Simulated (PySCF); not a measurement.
**MAl cations for M along the halogens**

MP2 with double-zeta basis sets in PySCF, for the lowest determinant that a PBE0 search found; no spin–orbit coupling. De refers to high-spin ground-configuration atoms (the charge goes to the atom of lower measured ionisation energy or higher electron affinity, which is not always the lowest computed limit).

```json
{"M": "F", "basis": "pcseg-1", "reference, frozen orbitals": "UHF, 6", "charged atom": "Al+", "state (unpaired electrons)": "doublet (σ ↑)", "Re (Å)": "1.636", "ωe (cm⁻¹)": "921", "De (eV)": "3.27"}
{"M": "Cl", "basis": "def2-SVP", "reference, frozen orbitals": "UHF, 10", "charged atom": "Al+", "state (unpaired electrons)": "doublet (σ ↑)", "Re (Å)": "2.026", "ωe (cm⁻¹)": "635", "De (eV)": "1.93"}
{"M": "Br", "basis": "pcseg-1", "reference, frozen orbitals": "UHF, 14", "charged atom": "Al+", "state (unpaired electrons)": "doublet (σ ↑)", "Re (Å)": "2.192", "ωe (cm⁻¹)": "484", "De (eV)": "1.42"}
{"M": "I", "basis": "def2-SVP", "reference, frozen orbitals": "UHF, 9", "charged atom": "Al+", "state (unpaired electrons)": "doublet (σ ↑)", "Re (Å)": "2.389", "ωe (cm⁻¹)": "415", "De (eV)": "1.02"}
{"M": "At", "basis": "cc-pV(D+d)Z/cc-pVDZ-PP", "reference, frozen orbitals": "UHF, 9", "charged atom": "Al+", "state (unpaired electrons)": "doublet (σ ↑)", "Re (Å)": "2.500", "ωe (cm⁻¹)": "367", "De (eV)": "n/a"}
```

The shortest bond is that of AlF⁺ (1.636 Å), the longest that of AlAt⁺ (2.500 Å).

The rows differ in basis set, which adds steps of its own.

Down a group the atoms grow and get heavier, so bonds lengthen and wavenumbers fall; this series shows no clear exception.

Correlated steps freeze the inner cores (6 to 14 orbitals); shallow outer-core shells are correlated. Correlated levels converge slowly with the basis: in double zeta they bind strong bonds too weakly, by up to about 1 eV, and carry superposition errors of some tenths. These are scalar-relativistic numbers at best; spin–orbit coupling would shift them, the dissociation energy most. For an ion De counts to the pair picked by the measured ionisation energies or electron affinities, which need not be the lowest pair at this level. States were picked by a PBE0 search and need not be the measured ground states.
